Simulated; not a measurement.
Consider the ligand exchange at a B–C bond: `BC(O)CC` + `C=CS` → `BSC=C` + `CCCO`.

Calculated with an electronic-structure code (gas phase, PBE0-D4/def2-TZVP geometries, no zero-point term in ΔE). CCSD(T)/CBS is the MP2 limit (def2-TZVPP, def2-QZVPP) plus CCSD(T) − MP2 in def2-TZVPP, frozen cores. This one scheme is used for every species. DFT in def2-TZVPP. B3LYP here is the variant with VWN-RPA as its local correlation; programs differ in this. One conformer a species, not always the lowest. Close contacts that the SMILES don't draw, and that count in the energies: O···B 1.67 Å in `BC(O)CC`.

`BC(O)CC`:

Z-matrix (Å, degrees):
```
B
O 1 1.668
C 1 1.552 2 56.1
H 1 1.199 2 110.3 3 112.2
H 1 1.196 2 109.4 3 -112.9
H 2 0.963 1 108.6 3 -101.4
C 3 1.495 1 125.0 2 -98.1
H 3 1.090 1 119.8 2 98.4
C 7 1.520 3 114.3 1 145.1
H 7 1.096 3 106.4 1 -92.9
H 7 1.094 3 108.7 1 20.9
H 9 1.094 7 111.2 3 59.5
H 9 1.093 7 110.8 3 -60.6
H 9 1.092 7 111.4 3 179.6
```

`C=CS`:

```xyz
7

C     0.560   -0.493   -0.864
C     0.115    0.142    0.213
S    -1.582    0.284    0.622
H    -0.107   -0.974   -1.570
H     1.622   -0.546   -1.065
H     0.803    0.615    0.905
H    -1.411    0.972    1.759
```

`BSC=C`:

```xyz
9

B    -0.406    0.567   -1.989
S    -0.051    1.129   -0.365
C     0.120   -0.335    0.590
C     0.387   -0.308    1.887
H    -0.481   -0.599   -2.229
H    -0.562    1.415   -2.812
H    -0.009   -1.262    0.042
H     0.515    0.623    2.429
H     0.487   -1.230    2.447
```

`CCCO`:

Cartesian coordinates in Å:
```
C 0.059 -1.522 -0.058
C 0.315 -0.115 0.452
C -0.452 0.931 -0.333
O -0.273 2.242 0.159
H 0.348 -1.623 -1.108
H 0.623 -2.262 0.513
H -1.000 -1.783 0.018
H 1.387 0.111 0.395
H 0.035 -0.032 1.507
H -0.180 0.869 -1.398
H -1.526 0.734 -0.266
H 0.664 2.452 0.119
```

| level | ΔE (kcal/mol) | difference from CCSD(T)/CBS |
| --- | --- | --- |
| PBE-D4 | -22.6 | 1.6 |
| r2SCAN-D4 | -23.3 | 0.9 |
| PBE0-D4 | -23.7 | 0.5 |
| B3LYP-D4 | -24.8 | -0.6 |
| ωB97X-V | -23.1 | 1.1 |
| ωB97M-V | -22.5 | 1.7 |
| B2PLYP | -24.9 | -0.7 |
| PBE | -22.8 | 1.4 |
| r2SCAN | -23.4 | 0.8 |
| PBE0 | -23.9 | 0.3 |
| B3LYP | -25.2 | -1.0 |
| HF/def2-TZVPP | -29.9 | -5.7 |
| MP2/def2-TZVPP | -23.7 | 0.5 |
| SCS-MP2/def2-TZVPP | -24.2 | 0.0 |
| CCSD/def2-TZVPP | -24.4 | -0.2 |
| CCSD(T)/def2-TZVPP | -23.8 | 0.4 |
| HF/def2-QZVPP | -29.9 | -5.7 |
| MP2/def2-QZVPP | -24.0 | 0.2 |
| SCS-MP2/def2-QZVPP | -24.5 | -0.3 |
| HF/CBS(def2) | -29.9 | -5.7 |
| MP2/CBS(def2) | -24.2 | 0.0 |
| CCSD/CBS(def2) | -24.8 | -0.6 |
| CCSD(T)/CBS | -24.2 | 0 |

Largest T1 diagnostic among the species: 0.014.

In def2-TZVPP, CCSD(T) changes the Hartree–Fock value by +6.1 kcal/mol (the triples alone add +0.6 kcal/mol) and MP2 changes it by +6.1 kcal/mol. From PBE to PBE0 (25 % exact exchange), in def2-TZVPP and without D4, ΔE moves by −1.0 kcal/mol.

CCSD(T)/CBS has its own doubt, a few kJ/mol and more with outer-core shells, so smaller differences from it don't rank the levels.

Wall times of runs on species here (7 to 14 atoms): PBE-D4/def2-TZVPP single point (4 runs), 0.7 to 3 s each on 2 to 4 threads; B3LYP-D4/def2-TZVPP single point (4 runs), 0.9 to 5.5 s each on 2 to 4 threads; B97M-V/def2-TZVPP single point (3 runs), 1.8 to 8 s each on 2 to 4 threads; PBE0-D4/def2-TZVP relaxation (4 runs), 4.5 to 34 s each on 2 to 4 threads; CCSD(T)/def2-TZVPP single point (4 runs), 6 s to 4.6 min each on 2 to 4 threads; CCSD(T)/def2-QZVPP single point, 5.6 min on 4 threads. They ran on various AMD EPYC, Arm Neoverse and Intel Xeon processors (where recorded). Some hosts were shared, and the program was a development build.
